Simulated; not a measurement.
Start from `[O]=[Mo]([OH])([OH])([Cl])[Cl]` and change one atom or group to get `C[O][Mo](=[O])([OH])([Cl])[Cl]`.

PBE0-D4/def2-TZVP geometries, multiplicity 1. Each molecule was computed in one conformer, which needn't be the lowest.

Elements past krypton have def2 core potentials.

```tsv
property	`[O]=[Mo]([OH])([OH])([Cl])[Cl]`
HOMO energy (B3LYP/def2-TZVPP) / eV	-8.56
HOMO–LUMO gap (ωB97M-V/def2-TZVPP) / eV	9.17
HOMO energy (PBE0/def2-TZVPP) / eV	-8.84
size of the dipole moment (ωB97M-V/def2-TZVPP) / D	1.80
HOMO–LUMO gap (PBE0/def2-TZVPP) / eV	4.80
size of the dipole moment (B3LYP/def2-TZVPP) / D	1.91
```

(1) What does the change do to each property? (Best estimate.)

## Answers

(1) Computed: 
```
                                          property  `C[O][Mo](=[O])([OH])([Cl])[Cl]`  shift
               HOMO energy (B3LYP/def2-TZVPP) / eV                             -8.41   0.15
           HOMO–LUMO gap (ωB97M-V/def2-TZVPP) / eV                              9.24   0.07
                HOMO energy (PBE0/def2-TZVPP) / eV                             -8.68   0.16
size of the dipole moment (ωB97M-V/def2-TZVPP) / D                              2.68   0.88
              HOMO–LUMO gap (PBE0/def2-TZVPP) / eV                              4.91   0.11
  size of the dipole moment (B3LYP/def2-TZVPP) / D                              2.88   0.97
```

With PBE0 the HOMO rises by 0.16 eV and the LUMO rises by 0.26 eV, so the gap widens by about 0.10 eV. PBE moves the HOMO by 0.15 eV and ωB97M-V by 0.15 eV. Dipoles are sizes alone; their direction can turn.

B3LYP here is the variant with VWN-RPA as its local correlation; programs differ in this.

Wall-clock times of runs on species here (8 to 11 atoms): PBE0-D4/def2-TZVPP single point (2 runs), 7 to 8 s each on 2 threads, plus one NVIDIA H100 GPU for one of the runs; B97M-V/def2-TZVPP single point, 13 s on one NVIDIA H100 GPU, with 2 threads; PBE0-D4/def2-TZVP relaxation (2 runs), 25 to 35 s each on one NVIDIA H100 GPU, with 2 threads; PBE0-D4/def2-TZVP vibrational analysis, 1.9 min on one NVIDIA H100 GPU, with 2 threads. The processor was AMD EPYC 7R13. The hosts and some GPUs were shared with other jobs. The program was a development build.
